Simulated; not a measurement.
All-electron atom: the curium ion Cm63+ in [Ar] 3d10 4s2 4p3. All-electron calculation, non-relativistic Kohn-Sham, TPSS, spin-polarised, spherical densities, point nucleus; open shells are filled with parallel spins first (spin-orbit coupling, left out, can overturn this in heavy ions); meta-GGA in the generalised Kohn-Sham scheme; relativity is left out, which matters for an element this heavy. Program: a radial shooting solver on a logarithmic mesh with Libxc functionals.

Radial electron density D(r) = 4 pi r^2 rho(r):

```
   r/bohr * D(r) (the largest magnitude, 175, reaches the edge; | marks zero)
0.0006627 |*
0.0007472 |*
0.0008425 | *
0.0009424 | *
 0.001063 | *
 0.001198 |  *
 0.001351 |   *
 0.001523 |   *
 0.001717 |    *
 0.001936 |      *
 0.002183 |       *
 0.002461 |         *
 0.002753 |          *
 0.003104 |            *
   0.0035 |               *
 0.003946 |                  *
 0.004449 |                    *
 0.005016 |                       *
 0.005656 |                           *
 0.006377 |                              *
  0.00719 |                                *
 0.008042 |                                   *
 0.009067 |                                     *
  0.01022 |                                      *
  0.01153 |                                      *
    0.013 |                                      *
  0.01465 |                                     *
  0.01652 |                                    *
  0.01863 |                                   *
    0.021 |                                   *
  0.02349 |                                    *
  0.02649 |                                      *
  0.02986 |                                          *
  0.03367 |                                              *
  0.03796 |                                                  *
   0.0428 |                                                     *
  0.04826 |                                                      *
  0.05441 |                                                    *
  0.06135 |                                                 *
  0.06862 |                                              *
  0.07737 |                                           *
  0.08724 |                                           *
  0.09836 |                                             *
   0.1109 |                                                *
    0.125 |                                                *
    0.141 |                                             *
    0.159 |                                     *
   0.1792 |                           *
   0.2005 |                   *
    0.226 |             *
   0.2548 |          *
   0.2873 |         *
    0.324 |       *
   0.3653 |     *
   0.4118 |  *
   0.4643 |*
   0.5236 |*
   0.5856 *
   0.6603 *
   0.7444 *
   0.8394 *
```

D(r) has 3 maxima, at r = 0.0118, 0.0475, 0.120 bohr, and minima at 0.0202, 0.0825 bohr, inside which lie 1.92, 11.38 electrons.

The calculation behind this took 0.13 s of wall time on one thread (processor not recorded).
